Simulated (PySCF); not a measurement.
## Nuclear quadrupole coupling in Pt(CS)(CO)3

Pt(CS)(CO)3, C4O3PtS (singlet state).
Geometry (PBE0-D3(BJ)/def2-SVP, Å), atoms numbered from 1 in this order:
```
atom  x, y, z in Å
Pt1    0.0040   -0.0086    0.0038
C2    -0.0073   -0.0053    1.9312
S3    -0.0017   -0.0074    3.4751
C4     1.8632   -0.0133   -0.6944
O5     2.9469   -0.0092   -1.0411
C6    -0.8941    1.5974   -0.7494
O7    -1.4065    2.5374   -1.1355
C8    -0.9199   -1.6115   -0.7249
O9    -1.4518   -2.5489   -1.0903
```

Field gradients from the PBE0/pcSseg-1 (def2-TZVP on Pt) density (PySCF, non-relativistic but for the core potentials past Kr), principal values in atomic units, ordered |Vxx| ≤ |Vyy| ≤ |Vzz|:

```tsv
atom	Vxx	Vyy	Vzz
S3	-0.0781	-0.0880	0.1661
O5	0.1406	0.1936	-0.3342
O7	0.1380	0.1961	-0.3341
O9	0.1408	0.1938	-0.3346
```

**Question.** Find the asymmetry η = (Vxx − Vyy)/Vzz and the couplings χ = eQV/h (234.96 MHz × Q in barn × V in au), with Q(33S) = −0.0678 b, Q(17O) = −0.0256 b.

**Answer.** 
| atom | environment | nucleus | η | χzz (MHz) | χxx (MHz) | χyy (MHz) |
| --- | --- | --- | --- | --- | --- | --- |
| S3 | sulfur bonded to C | 33S | 0.06 | -2.645 | 1.244 | 1.402 |
| O5 | oxygen bonded to C | 17O | 0.16 | 2.010 | -0.846 | -1.164 |
| O7 | oxygen bonded to C | 17O | 0.17 | 2.010 | -0.830 | -1.180 |
| O9 | oxygen bonded to C | 17O | 0.16 | 2.013 | -0.847 | -1.166 |

The tensor is traceless: Vxx + Vyy + Vzz = 0.

**Question.** What is Vzz at O9 in SI units (1 au = 9.71736 × 10²¹ V/m²)?

**Answer.** -0.3346 au = -3.252 × 10²¹ V/m².

**Question.** And the gradient at the other heavy atoms, for which no coupling is worked out here?

**Answer.** 
| atom | environment | Vzz (au) | η |
| --- | --- | --- | --- |
| C2 | carbon bonded to Pt and S | -0.684 | 0.00 |
| C4 | carbon bonded to O and Pt | -0.757 | 0.02 |
| C6 | carbon bonded to O and Pt | -0.758 | 0.02 |
| C8 | carbon bonded to O and Pt | -0.758 | 0.02 |

Isolated species at its PBE0-D3(BJ)/def2-SVP geometry, gas phase. Atoms past krypton carry effective core potentials; spin–orbit coupling is left out. A larger basis could move these couplings by a tenth or more.

These values come from a run that also computed NMR shieldings. Time: 26 s of wall time (grids of density and orbitals included); peak memory 1.1 GiB. Hardware: one thread of an Intel Xeon 6975P-C (shared host).
